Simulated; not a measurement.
Reactions of `[F][In]([Br])[Br]`.

Computed with an electronic-structure code on PBE0-D4/def2-TZVP structures; ΔE is electronic, products minus reactants. CCSD(T)/CBS adds triple-zeta CCSD(T) − MP2 to the extrapolated MP2 energy (def2 sets, frozen cores). This one scheme is used for every species. def2 core potentials past Kr. For Br, In outer-core shells are correlated without core-valence functions, which leaves a few kJ/mol of doubt a bond. Scalar relativity is left out up to krypton. Each species was taken in one conformer, which may not be the lowest.

Question: Order these by ΔE at CCSD(T)/CBS, lowest first. (An estimate is asked.)
A. `[F][In]([Br])[Br]` + `ClC1CCO1` → `[Cl][In]([Br])[Br]` + `FC1CCO1`
B. `[F][In]([Br])[Br]` + NH₃ → `[NH2][In]([F])[Br]` + HBr
C. `[F][In]([Br])[Br]` + H₂S → `[F][In]([SH])[Br]` + HBr
D. `[F][In]([Br])[Br]` + H₂S → `[SH][In]([Br])[Br]` + H–F

Answer: A (-62.1 kJ/mol), D (-46.8 kJ/mol), C (+35.9 kJ/mol), B (+113.4 kJ/mol).

Largest T1 diagnostic: 0.013, for `[NH2][In]([F])[Br]`.

Wall times of runs on species here: PBE0-D4/def2-TZVP vibrational analysis (11 runs), 1.2 s to 3.2 min each. They ran on 2 to 4 threads of various AMD EPYC, Arm Neoverse and Intel Xeon processors (where recorded). Some shared hosts; development build.
